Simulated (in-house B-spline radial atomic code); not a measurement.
The outermost shell (largest non-relativistic mean radius) with and without relativity; Dirac values are averaged over j. Computed with a B-spline radial code for spherical atoms: non-relativistic Hartree-Fock and Dirac-Hartree-Fock, averages of the configuration (point nuclei without relativity, finite nuclei with it).

| ion | configuration | outermost shell | radius non-relativistic (bohr) | radius Dirac (bohr) | radius change (%) | level non-relativistic (eV) | level Dirac (eV) | spin-orbit splitting (eV) |
| --- | --- | --- | --- | --- | --- | --- | --- | --- |
| O4+ | [He] 2s2 | 2s | 0.93594 | 0.93503 | -0.097072 | -111.314 | -111.41 | - |
| Kr4+ | [Ar] 3d10 4s2 4p2 | 4p | 1.6216 | 1.6132 | -0.51796 | -62.628 | -62.829 | 0.9529 |
| Xe4+ | [Kr] 4d10 5s2 5p2 | 5p | 1.9823 | 1.9583 | -1.2102 | -52.527 | -52.969 | 1.8288 |
| Ba4+ | [Kr] 4d10 5s2 5p4 | ? | ? | ? | ? | ? | ? | ? |
| Ta4+ | [Xe] 4f14 5d1 | 5d | 1.7161 | 1.7421 | 1.5137 | -48.286 | -47.014 | 0.75162 |
| Fr4+ | [Xe] 4f14 5d10 6s2 6p3 | ? | ? | ? | ? | ? | ? | ? |
| Pu4+ | [Rn] 5f4 | 6p | 1.7464 | 1.6568 | -5.1298 | -64.112 | -67.832 | 12.378 |
| Lr4+ | [Rn] 5f13 | 6p | 1.5503 | 1.4292 | -7.8132 | -72.339 | -80.115 | 22.041 |

Q: Fill in the row of Ba4+.

A: outermost shell: 5p; radius non-relativistic (bohr): 1.8124; radius Dirac (bohr): 1.7893; radius change (%): -1.2735; level non-relativistic (eV): -59.005; level Dirac (eV): -59.537; spin-orbit splitting (eV): 2.5409.

Q: Fill in the row of Fr4+.

A: outermost shell: 6p; radius non-relativistic (bohr): 2.0904; radius Dirac (bohr): 2.0147; radius change (%): -3.6196; level non-relativistic (eV): -51.073; level Dirac (eV): -52.601; spin-orbit splitting (eV): 6.1359.

Q: Which member changes most?

A: Lawrencium (Lr4+): its 6p shell contracts by 7.8 %.

Time and hardware: 16 timed runs behind this took 0.02 to 2 s of wall time each (median 0.24 s), on one thread (processor not recorded).
